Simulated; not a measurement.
Consider the formal exchange of groups at the Si–Al bond: `[BH2][AlH][SiH3]` + `C=C(F)Cl` → `F/C(Cl)=C\[SiH3]` + `[BH2][AlH2]`.

Computed with an electronic-structure code on PBE0-D4/def2-TZVP structures; ΔE is electronic, products minus reactants. CBS: MP2 limit from def2 TZ/QZ plus the TZ coupled-cluster correction, frozen cores. This one scheme is used for every species. DFT in def2-TZVPP. B3LYP here is the variant with VWN-RPA as its local correlation; programs differ in this.

`[BH2][AlH][SiH3]`:

Z-matrix (Å, degrees):
```
Si
Al 1 2.466
H 1 1.493 2 109.9
H 1 1.491 2 113.3 3 -119.7
H 1 1.492 2 111.9 3 118.8
B 2 2.109 1 120.7 3 107.7
H 2 1.595 1 117.5 3 -71.3
H 6 1.200 2 122.8 1 90.1
H 6 1.200 2 122.6 1 -87.7
```

`C=C(F)Cl`:

Cartesian coordinates in Å:
```
C -0.131 0.022 -0.753
C 0.019 -0.011 0.555
F -1.003 0.048 1.395
Cl 1.511 -0.132 1.380
H -1.124 0.101 -1.173
H 0.728 -0.028 -1.404
```

`F/C(Cl)=C\[SiH3]`:

Z-matrix (Å, degrees):
```
Si
C 1 1.863
H 1 1.485 2 110.9
H 1 1.485 2 110.9 3 120.9
H 1 1.484 2 107.7 3 -119.5
C 2 1.321 1 122.6 3 -62.2
H 2 1.083 1 120.9 3 117.8
Cl 6 1.709 2 126.5 1 -179.9
F 6 1.327 2 122.4 1 0.1
```

`[BH2][AlH2]`:

Cartesian coordinates in Å:
```
B -0.202 1.081 0.174
Al 0.182 -0.972 -0.157
H -0.095 1.911 -0.687
H -0.545 1.517 1.239
H -0.977 -1.957 -0.631
H 1.639 -1.580 0.061
```

```json
{"level": "PBE-D4", "ΔE (kJ/mol)": "16.7", "difference from CCSD(T)/CBS": "13.0"}
{"level": "r2SCAN-D4", "ΔE (kJ/mol)": "7.7", "difference from CCSD(T)/CBS": "4.0"}
{"level": "PBE0-D4", "ΔE (kJ/mol)": "13.7", "difference from CCSD(T)/CBS": "10.0"}
{"level": "B3LYP-D4", "ΔE (kJ/mol)": "3.7", "difference from CCSD(T)/CBS": "0.0"}
{"level": "ωB97M-V", "ΔE (kJ/mol)": "-2.2", "difference from CCSD(T)/CBS": "-5.9"}
{"level": "B2PLYP", "ΔE (kJ/mol)": "1.9", "difference from CCSD(T)/CBS": "-1.8"}
{"level": "r2SCAN", "ΔE (kJ/mol)": "8.3", "difference from CCSD(T)/CBS": "4.6"}
{"level": "PBE0", "ΔE (kJ/mol)": "15.5", "difference from CCSD(T)/CBS": "11.8"}
{"level": "MP2/def2-TZVPP", "ΔE (kJ/mol)": "-5.8", "difference from CCSD(T)/CBS": "-9.5"}
{"level": "SCS-MP2/def2-TZVPP", "ΔE (kJ/mol)": "-5.7", "difference from CCSD(T)/CBS": "-9.4"}
{"level": "CCSD/def2-TZVPP", "ΔE (kJ/mol)": "4.4", "difference from CCSD(T)/CBS": "0.7"}
{"level": "CCSD(T)/def2-TZVPP", "ΔE (kJ/mol)": "4.2", "difference from CCSD(T)/CBS": "0.5"}
{"level": "HF/def2-QZVPP", "ΔE (kJ/mol)": "-2.6", "difference from CCSD(T)/CBS": "-6.3"}
{"level": "MP2/def2-QZVPP", "ΔE (kJ/mol)": "-6.4", "difference from CCSD(T)/CBS": "-10.1"}
{"level": "MP2/CBS(def2)", "ΔE (kJ/mol)": "-6.4", "difference from CCSD(T)/CBS": "-10.1"}
{"level": "CCSD/CBS(def2)", "ΔE (kJ/mol)": "3.8", "difference from CCSD(T)/CBS": "0.1"}
{"level": "CCSD(T)/CBS", "ΔE (kJ/mol)": "3.7", "difference from CCSD(T)/CBS": "0"}
```

Largest T1 diagnostic among the species: 0.013.

The D4 term adds −3.6 kJ/mol with B3LYP and −1.8 kJ/mol with PBE0; it sums over pairs of atoms, weighted by their polarisabilities, and B3LYP, whose exchange is more repulsive, gets the larger term. From PBE to PBE0 (25 % exact exchange), in def2-TZVPP and without D4, ΔE moves by −3.4 kJ/mol.

CCSD(T)/CBS has its own doubt, a few kJ/mol and more with outer-core shells, so smaller differences from it don't rank the levels.

Wall-clock times of runs on species here (6 to 9 atoms): PBE-D4/def2-TZVPP single point (4 runs), 0.7 to 2.6 s each on 2 to 4 threads; B3LYP-D4/def2-TZVPP single point (4 runs), 1 to 4.5 s each on 2 to 4 threads; B97M-V/def2-TZVPP single point (3 runs), 1.9 to 7 s each on 2 threads; MP2/def2-QZVPP single point (3 runs), 11 to 21 s each on 2 to 4 threads; CCSD(T)/def2-TZVPP single point (4 runs), 2.7 to 78 s each on 2 to 4 threads; CCSD(T)/def2-QZVPP single point, 3.7 min on 2 threads. They ran on various AMD EPYC, Arm Neoverse and Intel Xeon processors (where recorded). Some hosts were shared with other jobs. The program was a development build.
